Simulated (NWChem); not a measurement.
System: Al$_{2}$Cl$_{4}$F$_{2}$; SMILES of its parts [F][Al]([Cl])[Cl].[F][Al]([Cl])[Cl]

The following NWChem deck was run.

```
start job
memory heap 200 mb stack 900 mb global 1100 mb
geometry units angstroms noautoz
  Al     0.000000     1.404960     0.000000
  Al     0.000000    -1.404960     0.000000
  F      0.000000     0.000000     1.168788
  Cl     1.836705     2.372237     0.000000
  Cl    -1.836705     2.372237     0.000000
  F      0.000000     0.000000    -1.168788
  Cl     1.836705    -2.372237     0.000000
  Cl    -1.836705    -2.372237     0.000000
end
basis spherical
  Al library 6-31g*
  F library 6-31g*
  Cl library 6-31g*
end
dft
  xc kt2
  iterations 150
  mulliken
end
task dft energy
```

All runs use the structure optimised with PBE0/def2-SVP.

**Question.** What results follow from this input? (KT2/6-31G* (spherical d).) Quantities: energy (Ha); highest occupied level (eV); orbital gap (eV).

**Answer.** 
```
Quantity                        Value
---------------------------  --------
energy (Ha)                  -2546.35
highest occupied level (eV)     -8.30
orbital gap (eV)                 5.97
```
